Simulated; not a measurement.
Problem. Species: Pa15+. Configuration: [Xe] 4f14 5d8. Calculated with a radial shooting solver on a logarithmic mesh with Libxc functionals: non-relativistic Kohn-Sham, LDA (Slater exchange, Perdew-Wang correlation), spin-unpolarised, spherical densities, point nucleus; relativity is left out, which matters for an element this heavy. Some entries of the table are withheld. Estimate them.

orbital  occ.  eigenvalue (hartree)  <1/r> (bohr^-1)  <r> (bohr)
1s          2             -3615.989            90.40         (1)
2s          2             -633.4804              (2)     0.06961
2p          6             -613.0895            21.48     0.05870
3s          2             -165.9959            8.425      0.1735
3p          6             -156.0215            8.392      0.1645
3d         10             -137.3332            8.342      0.1426
4s          2             -48.44824            3.808      0.3709
4p          6             -43.86672            3.733      0.3704
4d         10             -35.31871            3.583         (3)
4f         14             -23.49824              (4)      0.3542
5s          2             -17.40289            1.803      0.7525
5p          6             -15.59589            1.724      0.7798
5d          8             -12.39741              (5)      0.8459

Solution. 
(1) 1s <r> (bohr): 0.01663
(2) 2s <1/r> (bohr^-1): 21.42
(3) 4d <r> (bohr): 0.3668
(4) 4f <1/r> (bohr^-1): 3.344
(5) 5d <1/r> (bohr^-1): 1.559

The run behind this took 0.11 s on one thread (processor not recorded).
